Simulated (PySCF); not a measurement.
# Substituent effects on chemical shifts

Parent skeleton `[CH:1]1=[CH:2][CH2:3][GeH2:4][CH2:5]1`; one hydrogen on atom 3 is replaced by X. Hydrogens on one atom are averaged.

Level of theory: PBE0-D3(BJ)/def2-SVP geometry, PBE0/pcSseg-1 with gauge-including orbitals, in PySCF 2.14.0 with density-fitted response routines (relativity neglected, single conformer, no solvent model).

Shifts are taken against calculated references (same method and geometry level): 13C (184.41 ppm), 1H (31.27 ppm) vs TMS; 73Ge (1330.28 ppm) against GeMe4.

Parent (X = H): C1 140.6, C2 140.6, C3 16.2, Ge4 -124.2, C5 16.2, H(C1) 6.09, H(C2) 6.09, H(C3) 1.72, H(Ge4) 4.29 ppm. Effects are Δδ = δ(X) − δ(H), positive for deshielding.

Q: Order these by the shift of H(C2), most shielded first.
A. X = cPent
B. X = OCHF2
C. X = CH2SiH3

A: C (-0.16 ppm), A (+0.02 ppm), B (+0.18 ppm).

Q: Order these by the shift of C1, most shielded first.
A. X = cPent
B. X = OCHF2
C. X = COO-

A: C (-11.3 ppm), A (-1.3 ppm), B (+2.9 ppm).

Time and hardware: 7 timed runs behind this (PBE0/pcSseg-1 NMR shielding; inputs of 13 to 26 atoms) took 14 to 99 s of wall time each (median 54 s), on one thread of various Arm Neoverse processors. The hosts were shared, so the times are rough.
